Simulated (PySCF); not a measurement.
Finite-field polarisability of N²⁺ (nitrogen, charge +2)

[He] 2s2 2p1, 2P determinant. All numbers are calculated (PySCF 2.14, scalar relativity by spin-free X2C-1e, in aug-cc-pVQZ-DK (6s5p4d3f2g, 80 functions)). Frozen: 1s2. Energy changes in a uniform field (μhartree):

| axis | F (au) | HF | MP2 | CCSD | CCSD(T) |
| --- | --- | --- | --- | --- | --- |
| x | 0.0084 | -99.352 | -91.043 | -88.484 | -88.407 |
| x | 0.0168 | -397.381 | -364.244 | -353.965 | -353.652 |
| y | 0.009 | -100.642 | -95.162 | -91.614 | -91.554 |
| y | 0.018 | -402.535 | -380.638 | -366.452 | -366.213 |

By symmetry the remaining axis equals x.

**Question.** Derive α along x at CCSD(T) from the two fields.

**Answer.** With ΔE = −αF²/2 − γF⁴/24, α = −(16 ΔE(F) − ΔE(2F))/(6F²) = 2.506 bohr³.

**Question.** And the mean polarisability at each level?

**Answer.** The components xx, yy, zz at CCSD(T) are 2.506, 2.261, 2.506, the third axis being equal by symmetry to one of the two computed. Means: HF 2.706, MP2 2.503, CCSD 2.426, CCSD(T) 2.424 bohr³.
